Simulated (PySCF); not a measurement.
## Simulated absorption spectrum

Species: C5H3ClF4.
Geometry (PBE0-D3(BJ)/def2-SVP, Å), atoms numbered from 1 in this order:
```xyz
13
C5H3ClF4 angstrom
F      1.6148    1.5393   -2.3779
C      1.9481    0.6631   -1.4651
F      3.2031    0.3179   -1.5330
C      1.0810    0.1763   -0.5627
F      1.5615   -0.7127    0.3137
C     -0.3082    0.5550   -0.5033
C     -1.2417    0.1387    0.3676
F     -2.4829    0.6062    0.2258
C     -1.1159   -0.8012    1.5053
Cl    -1.9640   -2.3463    1.1612
H     -0.6363    1.2662   -1.2643
H     -0.0695   -1.0319    1.7197
H     -1.5954   -0.3689    2.3945
```

Theory: PySCF 2.14.0, density-fitted response routines, TDDFT CAM-B3LYP/def2-SVPD, vertical, gas phase, core orbitals frozen in the response.

Computed states:

| state | E (eV) | f |
| --- | --- | --- |
| S1 | 5.43 | 0.750 |
| S2 | 6.05 | 0.013 |
| S3 | 6.43 | 0.0003 |
| S4 | 6.51 | 0.0040 |
| S5 | 6.94 | 0.0012 |
| S6 | 7.15 | 0.059 |

Broadening: Gaussians 0.25 eV wide at half height, area fixed by f = 4.319×10⁻⁹ ∫ε dν̃. The width is an assumption, not a result. The curve ends short of the highest state used, and states not computed would add to its high-energy end.

**Question.** Give the broadened spectrum and its maxima.

**Answer.** 
E (eV), ε (L mol⁻¹ cm⁻¹) and a bar:
```
     5.05        135 
     5.09        484 
     5.12       1148 
     5.16       3208 #
     5.19       6320 ##
     5.23      13783 #####
     5.26      22534 ########
     5.30      38333 ##############
     5.33      52019 ###################
     5.37      69024 ##########################
     5.40      77745 #############################
     5.44      80468 ##############################
     5.47      75228 ############################
     5.51      60735 #######################
     5.54      47128 ##################
     5.58      29679 ###########
     5.61      19115 #######
     5.65       9391 ###
     5.68       5022 ##
     5.71       2485 #
     5.75        878 
     5.78        402 
     5.82        223 
     5.85        263 
     5.89        449 
     5.92        659 
     5.96        982 
     5.99       1209 
     6.03       1409 
     6.06       1440 
     6.10       1310 
     6.13       1112 
     6.17        792 
     6.20        565 
     6.24        332 
     6.27        226 
     6.30        178 
     6.34        187 
     6.37        234 
     6.41        324 
     6.44        390 
     6.48        449 
     6.51        457 
     6.55        415
```

Maxima: 228 nm (5.43 eV), ε about 81000, made up of S1 (100%); 205 nm (6.05 eV), ε about 1400, made up of S2 (100%); 191 nm (6.50 eV), ε about 460, made up of S4 (94%) (ε in L mol⁻¹ cm⁻¹; maxima over ε = 5, shares over 10%).

**Question.** On this curve, what absorbance would a 10⁻⁴ mol/L sample give at 222 nm over a 1 cm path?

**Answer.** 222 nm is 5.585 eV, where ε is about 28000 L mol⁻¹ cm⁻¹, so A = ε c l ≈ 2.8 (Beer–Lambert, with the gas-phase spectrum and the assumed width).

**Question.** Does any computed singlet lie in the visible range?

**Answer.** No computed singlet lies in the visible range (380 to 750 nm); the lowest, at 228 nm, stands 2.17 eV above its violet end (3.26 eV).

**Question.** What would ε be at 5.43 eV, the highest of these maxima, with half the width (0.125 eV)?

**Answer.** About 162000 L mol⁻¹ cm⁻¹ against 80800, a factor of about 2.00; a lone state at its own centre would give exactly 2.

One conformer stands for the species.

Cost: the TDDFT CAM-B3LYP/def2-SVPD run behind this (13 atoms in its input) took 92 s of wall time on one thread (processor not recorded).
